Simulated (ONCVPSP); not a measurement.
**Pseudopotential generation for Tb: ONCV, PBE, scalar-relativistic.**

The input file (ONCVPSP 4.0.1):

```
# ATOM AND REFERENCE CONFIGURATION
# atsym  z   nc   nv     iexc    psfile
  Tb 65.00    9    3        4      upf
#
#   n    l    f
    1    0    2.00
    2    0    2.00
    2    1    6.00
    3    0    2.00
    3    1    6.00
    3    2   10.00
    4    0    2.00
    4    1    6.00
    4    2   10.00
    4    3    8.00
    5    0    2.00
    5    1    6.00
#
# PSEUDOPOTENTIAL AND OPTIMIZATION
# lmax
    3
#
#   l,   rc,      ep,       ncon, nbas, qcut
    0    2.20    0.00    4    7    6.60
    1    2.35    0.00    5    8    6.60
    2    1.90    0.02    4    7    5.70
    3    1.05    0.00    5   10   17.80
#
# LOCAL POTENTIAL
# lloc, lpopt,  rc(5),   dvloc0
    4    5    1.05    0.00
#
# VANDERBILT-KLEINMAN-BYLANDER PROJECTORs
# l, nproj, debl
    0    2    3.80
    1    2    1.80
    2    2    2.30
    3    3    3.30
#
# MODEL CORE CHARGE
# icmod, fcfact, rcfact
    3    1.50    1.80
#
# LOG DERIVATIVE ANALYSIS
# epsh1, epsh2, depsh
   -4.00    5.00    0.02
#
# OUTPUT GRID
# rlmax, drl
    6.00    0.01
#
# TEST CONFIGURATIONS
# ncnf
    4
# nvcnf
#   n    l    f
    4
    4    3    9.00
    5    0    2.00
    5    1    6.00
    6    0    2.00
#
    4
    4    3    9.00
    5    0    2.00
    5    1    6.00
    6    0    1.00
#
    3
    4    3    9.00
    5    0    2.00
    5    1    6.00
#
    4
    4    3    8.00
    5    0    2.00
    5    1    6.00
    6    0    2.00
#
```

Command:

```bash
oncvpsp.x < Tb.dat > Tb.out
```

The program printed (shortened: citation, most of the input echo, consistency checks and plot data are left out):

```
[... start of the log left out ...]

   2   1       -1.938226       -1.938222     54.67

   3   2       -0.911172       -0.909167     72.79

   4   3       -1.257648       -1.253246    668.18

 Testing for highly-localized positive-energy ghosts
       l    <radius>/rc     E Basis Diag.   E Cutoff

       1        0.924573        3.109689     54.67  WARNING - GHOST(+)

Test configuration 0

   n   l     f        eae           eps        diff
   1   0  2.0000-1907.07437430
   2   0  2.0000 -317.12428107
   2   1  6.0000 -281.90055202
   3   0  2.0000  -71.28472272
   3   1  6.0000  -60.42426987
   3   2 10.0000  -46.28172911
   4   0  2.0000  -15.07718957
   4   1  6.0000  -11.49767664
   4   2 10.0000   -6.58527579
   4   3  8.0000   -1.25765396   -1.25764752    6.44D-06
   5   0  2.0000   -2.81082699   -2.81082473    2.26D-06
   5   1  6.0000   -1.93822604   -1.93822636   -3.27D-07

    Total energies and differences
      AE_ref= -1.17073610D+04  AE_tst= -1.17073610D+04  dif=  0.00D+00
      PS_ref= -1.27100931D+02  PS_tst= -1.27100931D+02  dif= -3.11D-12
      PSP excitation error=  3.11D-12

Test configuration 1

sratom123: lschfb convergence ERROR n,l,iter=   4   3   4
```

The run stopped because the all-electron bound-state solver failed for one shell.

The run took about 5.3 s on one core of a shared server CPU.
